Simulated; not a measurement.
`C[O][Sn]([NH2])([F])[F]` → `[F][Sn][F]` + `CON` at 600 K and 1 bar (stannylene formation by 1,1-elimination).

Calculated with an electronic-structure code (gas phase, PBE0-D4/def2-TZVP geometries, no zero-point term in ΔE). CBS: MP2 limit from def2 TZ/QZ plus the TZ coupled-cluster correction, frozen cores. This one scheme is used for every species. Elements past krypton have def2 core potentials. For Sn outer-core shells are correlated without core-valence functions, which leaves a few kJ/mol of doubt a bond. One conformer a species, not always the lowest.

| species | CCSD(T)/CBS energy (Eh) | H − E (kJ/mol) | S (J/(mol·K)) |
| --- | --- | --- | --- |
| `C[O][Sn]([NH2])([F])[F]` | -584.63463 | 261.4 | 526.1 |
| `[F][Sn][F]` | -413.70076 | 36.7 | 319.0 |
| `CON` | -170.85898 | 218.3 | 326.8 |

H − E and S are ideal-gas, rigid-rotor, harmonic terms from PBE0-D4/def2-TZVP, for one conformer and one mirror image of each species. 1 Eh = 2625.50 kJ/mol, R = 8.31446 J/(mol·K).

Question: By hand: ΔE, ΔH, ΔS and ΔG.

Answer: ΔE = (-413.70076) + (-170.85898) − (-584.63463) = 0.07489 Eh = 196.6 kJ/mol. Δ(H − E) = 36.7 + 218.3 − 261.4 = -6.4, so ΔH = 190.2 kJ/mol. ΔS = 319.0 + 326.8 − 526.1 = 119.7 J/(mol·K). ΔG = 190.2 − 600 × (119.7)/1000 = 118.4 kJ/mol.

Question: By hand: the equilibrium constant, and the temperature at which ΔG would vanish if ΔH and ΔS stayed fixed.

Answer: log₁₀ K = −ΔG/(RT ln 10) = -10.3. ΔG = 0 at ΔH/ΔS = 1589 K.

The number of gas molecules changes by +1, which sets the sign of ΔS. A doubt of 5 kJ/mol in ΔE shifts log₁₀ K by 0.4 here. Other conformers and mirror images would add mixing entropy, several J/(mol·K) or more a flexible species. Modes under 60 cm⁻¹, often nearly free rotors, make the harmonic entropy too high. These are equilibria of isolated gas molecules and say nothing of rates. Largest T1 diagnostic: 0.017 (customary marks: 0.02 for closed shells, 0.045 for open ones).

Wall-clock times of runs on species here (3 to 11 atoms): PBE0-D4/def2-TZVP relaxation (3 runs), 3.4 to 48 s each on 2 to 4 threads, plus one NVIDIA H100 GPU for one of the runs; PBE0-D4/def2-TZVP vibrational analysis (3 runs), 8 to 98 s each on 2 to 4 threads, plus one NVIDIA H100 GPU for one of the runs. They ran on AMD EPYC 7R13 or Arm Neoverse V1 (where recorded). Some hosts and some GPUs were shared with other jobs. The program was a development build.
